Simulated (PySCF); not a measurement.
C2H2, charge -1, doublet, in the cis-bent form (C2v; the trans form is not compared here), at the geometry optimised at the base level (a state made from the parent by changing its charge; the spin is typed, not shown lowest) (in this run its highest filled SCF level lies above zero, so its values depend strongly on the basis, on diffuse functions most of all). Base run: PBE0/STO-3G, frequencies in PySCF.

PySCF was given this input:
```python
from pyscf import gto, scf, dft
from pyscf.hessian import thermo

mol = gto.M(
    atom='''
C    -0.55707124    0.15244886   -0.29613040
C     0.64001991   -0.02374402    0.10522821
H    -1.53142898   -0.19733861    0.14268440
H     1.03373698   -0.57489046    1.00272872
''',
    basis='sto-3g',
    charge=-1,
    spin=1,
    verbose=3,
)

mf = dft.UKS(mol)
mf.xc = 'pbe0'
mf.kernel()
hess = mf.Hessian().kernel()
freq = thermo.harmonic_analysis(mf.mol, hess)
print('frequencies / cm-1', freq['freq_wavenumber'].round(1))
th = thermo.thermo(mf, freq['freq_au'], 298.15, 101325)
thermo.dump_thermo(mf.mol, th)
```

Variants of this job, named by their change:

| change | lowest frequency (cm⁻¹, imaginary negative) | highest frequency (cm⁻¹) | ZPE (kcal/mol) | G - E (kcal/mol) | S (cal/mol/K) | symmetry number |
|---|---|---|---|---|---|---|
| base | 835 | 3030 | 15.08 | 1.66 | 53.3 | 2 |
| pressure (Pa) = 100 | 835 | 3030 | 15.08 | -2.45 | 67.1 | 2 |
| rotations projected out = off | -26 | 3030 | 15.09 | -0.04 | 61.0 | 2 |
| grids.level = 5 | 835 | 3030 | 15.08 | 1.65 | 53.3 | 2 |
| isotope = D at atom 3 | 690 | 2953 | 13.52 | - | - | - |
| temperature (K) = 1500 | 835 | 3030 | 15.08 | -77.36 | 74.7 | 2 |
| grids.level = 1 | 836 | 3030 | 15.09 | 1.66 | 53.3 | 2 |
| geometry = the start, not optimised at this level | 857 | 2826 | 14.71 | 1.33 | 53.1 | 2 |
| temperature (K) = 200 | 835 | 3030 | 15.08 | 6.72 | 49.8 | 2 |

Harmonic values, unscaled, for an ideal gas; the base geometry was optimised at the base level, and rows that don't name a geometry use it. With rotations not projected out, leftover rotations stay in the frequency list: the -26 cm⁻¹ is one of them, not a sign of a saddle point, and that row's S and G - E are artefacts of counting leftover rotation as vibration.

Open shells are given as the SCF converged; they aren't shown to be the lowest states, and a large step between rows can be another state.
